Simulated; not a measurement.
The structure below was handed to an optimiser as a first guess. C3H9OSi (intended: SMILES [CH2][Si](C)(C)O), flat 2D drawing taken as the geometry.

```xyz
14

C     -1.4631     1.4321     0.0000
Si     0.0216     0.3675     0.0000
C      1.5063    -0.6971     0.0000
C     -1.0430    -1.1172     0.0000
O      1.0862     1.8522     0.0000
H     -1.3575     2.5016     0.0000
H     -2.4902     1.1111     0.0000
H      2.3890    -1.3301     0.0000
H      2.2418     0.1016     0.0000
H      0.9867    -1.6484     0.0000
H     -1.6752    -1.9988     0.0000
H     -0.2452    -1.8519     0.0000
H     -1.9950    -0.5973     0.0000
H      2.0377     1.8748     0.0000
```
Charge 0, spin multiplicity 2.

Q: Does this structure survive relaxation with PBE0/def2-TZVP, unrestricted, and what comes out?

A: After 51 energy evaluations the energy has fallen by 267.8 kcal/mol and the intended bonds are there. The end point (C1): minimum.

Final geometry:
Distances (Å): C1–Si2 1.850, C1–H6 1.087, C1–H7 1.087, Si2–C3 1.869, Si2–C4 1.864, Si2–O5 1.660, C3–H8 1.094, C3–H9 1.094, C3–H10 1.093, C4–H11 1.092, C4–H12 1.093, C4–H13 1.093, O5–H14 0.958; angles (°): Si2–C1–H6 122.5, Si2–C1–H7 123.5, H6–C1–H7 114.0, C1–Si2–C3 108.7, C1–Si2–C4 111.6, C1–Si2–O5 109.9, C3–Si2–C4 111.1, C3–Si2–O5 111.2, C4–Si2–O5 104.3, Si2–C3–H8 110.9, Si2–C3–H9 111.5, Si2–C3–H10 110.8, H8–C3–H9 107.6, H8–C3–H10 107.9, H9–C3–H10 107.9, Si2–C4–H11 110.8, Si2–C4–H12 110.3, Si2–C4–H13 111.3, H11–C4–H12 108.0, H11–C4–H13 108.1, H12–C4–H13 108.2, Si2–O5–H14 116.7.

At the end point <S²> = 0.75. The run left the plane of its flat start without a push: numerical noise or an electronic solution of lower symmetry broke it. Bonds are judged by distance (1.2 times the sum of covalent radii, 1.32 for bridging hydrogen, 1.5 where pieces are held stiffly; atoms across a flat four-ring of two O, N, S or halogen bridges, and doubly bridged s-block atoms, are not joined).
